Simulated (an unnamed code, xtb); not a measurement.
# Two isomers of C3H10B2FN

We compare I, `BN(CC)CBF`, a singlet, with II, `CC[C@H](BN)BF`, a singlet. Both are isolated molecules in the gas phase, relaxed with PBE-D3(BJ)/def2-SVP, each in the lowest conformer that the search found.

**Question.** Estimate which is lower in electronic energy at CCSD(T)/def2-SVP + ΔMP2/def2-TZVPP, and by roughly how much.

**Answer.** The CCSD(T)/def2-SVP + ΔMP2/def2-TZVPP calculation puts structure II lower, by 1.018 eV.

How the difference moves with the method:

| level | geometry | E(II) − E(I) (eV) | departure from the last row (eV) | job, with rough time for the two |
| --- | --- | --- | --- | --- |
| GFN2-xTB | GFN2-xTB | +0.142 | +1.160 | optimisation |
| HF/STO-3G | GFN2-xTB | −0.502 | +0.516 | single point, 0.4 s |
| r2SCAN-D4/def2-SVP | GFN2-xTB | −1.047 | −0.029 | single point, 4.4 s |
| PBE-D3(BJ)/def2-SVP | PBE-D3(BJ)/def2-SVP | −0.985 | +0.033 | optimisation, 51 s |
| HF/def2-SVP | PBE-D3(BJ)/def2-SVP | −0.985 | +0.033 | part of the CCSD(T) run |
| MP2/def2-SVP | PBE-D3(BJ)/def2-SVP | −1.026 | −0.008 | part of the CCSD(T) run |
| CCSD(T)/def2-SVP | PBE-D3(BJ)/def2-SVP | −0.951 | +0.068 | single point |
| CCSD(T)/def2-SVP + ΔMP2/def2-TZVPP | PBE-D3(BJ)/def2-SVP | −1.018 |  | single point, 99 s |

As drawn, II has 1 C–C, 1 C–B, 2 N–H in place of 2 C–N, 1 B–H, 1 C–H.

GFN2-xTB puts the two in the other order. The largest departure from CCSD(T)/def2-SVP + ΔMP2/def2-TZVPP is that of GFN2-xTB, 1.160 eV. The last row adds to CCSD(T) the change of the MP2 difference between the two basis sets, here −0.068 eV.

With thermal terms from frequencies at re-optimised GFN2-xTB minima (ideal gas, soft modes damped towards free rotors, one conformer each, 298.15 K, 1 atm): on the last row, ΔE + ΔZPE = −0.971, ΔH = −0.959, ΔG = −0.985 eV.

The correlated steps freeze 7 core orbitals. Mirror images aren't counted in ΔG. Codes used: unnamed code, xtb 6.7.1; the last row on 4 threads of Arm Neoverse V1 on a shared host.
